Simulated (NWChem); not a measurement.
System: AlNH3Cl3; SMILES of its parts N.[Cl][Al]([Cl])[Cl]

Input file for NWChem:

```
start job
memory heap 200 mb stack 900 mb global 1100 mb
geometry units angstroms noautosym nocenter noautoz
  Al    -0.000021     0.000029     0.012160
  Cl     0.408759    -2.043466     0.409504
  Cl    -1.974099     0.667782     0.409575
  Cl     1.565327     1.375792     0.409423
  N     -0.000006    -0.000029    -2.001911
  H      0.718953     0.631906    -2.361367
  H     -0.906728     0.306581    -2.361493
  H      0.187853    -0.938639    -2.361320
end
basis spherical
  Al library def2-svp
  Cl library def2-svp
  N library def2-svp
  H library def2-svp
end
dft
  xc xwpbe 0.80 cpbe96 1.0 hfexch 1.00
  cam 0.2 cam_alpha 0.2 cam_beta 0.8
  iterations 150
  vectors input atomic output neutral.movecs
end
task dft energy
charge 1
dft
  odft
  mult 2
  vectors input atomic output cation.movecs
end
task dft energy
```

Excerpt of the output:

```
             Northwest Computational Chemistry Package (NWChem) 7.3.0
             --------------------------------------------------------

                             Geometry "geometry" -> ""
                             -------------------------

 Output coordinates in angstroms (scale by  1.889725989 to convert to a.u.)

  No.       Tag          Charge          X              Y              Z
 ---- ---------------- ---------- -------------- -------------- --------------
    1 Al                  13.0000    -0.00002100     0.00002900     0.01216000
    2 Cl                  17.0000     0.40875900    -2.04346600     0.40950400
    3 Cl                  17.0000    -1.97409900     0.66778200     0.40957500
    4 Cl                  17.0000     1.56532700     1.37579200     0.40942300
    5 N                    7.0000    -0.00000600    -0.00002900    -2.00191100
    6 H                    1.0000     0.71895300     0.63190600    -2.36136700
    7 H                    1.0000    -0.90672800     0.30658100    -2.36149300
    8 H                    1.0000     0.18785300    -0.93863900    -2.36132000

 Effective nuclear repulsion energy (a.u.)     418.5448720772

  pbe96 is a nonlocal functional; adding pw91lda local functional.

                                 NWChem DFT Module
                                 -----------------

 Summary of "ao basis" -> "ao basis" (spherical)
 ------------------------------------------------------------------------------
       Tag                 Description            Shells   Functions and Types
 ---------------- ------------------------------  ------  ---------------------
 Al                         def2-svp                 8       18   4s3p1d
 Cl                         def2-svp                 8       18   4s3p1d
 N                          def2-svp                 6       14   3s2p1d
 H                          def2-svp                 3        5   2s1p

            General Information
            -------------------
          SCF calculation type: DFT
          Wavefunction type:  closed shell.
          No. of atoms     :     8
          No. of electrons :    74
           Alpha electrons :    37
            Beta electrons :    37
          Charge           :     0
          Spin multiplicity:     1
          Use of symmetry is: off; symmetry adaption is: off
          Maximum number of iterations: 150
          AO basis - number of functions:   101
                     number of shells:    47
          Convergence on energy requested:  1.00D-06
          Convergence on density requested:  1.00D-05
          Convergence on gradient requested:  5.00D-04

              XC Information
              --------------
                     Hartree-Fock (Exact) Exchange  1.000
                     LC-wPBE(h)Exchange Functional  0.800
            Perdew 1991 LDA Correlation Functional  1.000 local
           PerdewBurkeErnz. Correlation Functional  1.000 non-local

           Range-Separation Parameters
           ---------------------------
           Alpha           :  0.20
           Beta            :  0.80
           Gamma           :  0.20
           Short-Range HF  :     F

             Grid Information
             ----------------
          Grid used for XC integration:  medium
          Radial quadrature: Mura-Knowles
          Angular quadrature: Lebedev.
          Tag              B.-S. Rad. Rad. Pts. Rad. Cut. Ang. Pts.
          ---              ---------- --------- --------- ---------
          Al                  1.25       88           8.0       590
          Cl                  1.00       88          10.0       590
          N                   0.65       49           8.0       434
          H                   0.35       45          10.0       434
          Grid pruning is: on
          Number of quadrature shells:   536
          Spatial weights used:  Erf1

      Superposition of Atomic Density Guess
      -------------------------------------

 Sum of atomic energies:       -1675.50399342

      Non-variational initial energy
      ------------------------------

 Total energy =   -1676.826532
 1-e energy   =   -3151.146331
 2-e energy   =    1055.774926
 HOMO         =      -0.431507
 LUMO         =       0.040945

   convergence    iter        energy       DeltaE   RMS-Dens  Diis-err
 ---------------- ----- ----------------- --------- --------- ---------
 d= 0,ls=0.0,diis     1  -1678.6451119209 -2.10D+03  8.62D-03  5.40D-01
 d= 0,ls=0.0,diis     2  -1678.6893150004 -4.42D-02  3.67D-03  1.16D-01
 d= 0,ls=0.0,diis     3  -1678.7035820068 -1.43D-02  8.88D-04  1.03D-02
 d= 0,ls=0.0,diis     4  -1678.7050303768 -1.45D-03  1.25D-04  2.28D-04
 d= 0,ls=0.0,diis     5  -1678.7050558928 -2.55D-05  4.52D-05  4.31D-05
  Resetting Diis
 d= 0,ls=0.0,diis     6  -1678.7050608121 -4.92D-06  1.32D-05  7.08D-07
 d= 0,ls=0.0,diis     7  -1678.7050609617 -1.50D-07  2.43D-06  2.44D-08

         Total DFT energy =    -1678.705060961714
      One electron energy =    -3155.111001382176
           Coulomb energy =     1168.845447270530
    Exchange-Corr. energy =     -110.984378927298
 Nuclear repulsion energy =      418.544872077230

 Numeric. integr. density =       73.999996320959

                       DFT Final Molecular Orbital Analysis
                       ------------------------------------

 Vector   35  Occ=2.000000D+00  E=-3.902117D-01
              MO Center=  7.3D-01, -1.9D-01,  3.6D-01, r^2= 4.8D+00
   Bfn.  Coefficient  Atom+Function         Bfn.  Coefficient  Atom+Function
  ----- ------------  ---------------      ----- ------------  ---------------
    67     -0.407374  4 Cl pz                31      0.390459  2 Cl pz
    64     -0.289865  4 Cl pz                28      0.277828  2 Cl pz
    30      0.179687  2 Cl py                66      0.175314  4 Cl py
    61     -0.170407  4 Cl pz                48      0.164790  3 Cl py
    25      0.163331  2 Cl pz                27      0.134093  2 Cl py

[...]
```

Level: LRC-wPBEh/def2-SVP, vertical spin-unrestricted ions. Structure relaxed at the PBE0/def2-SVP level.
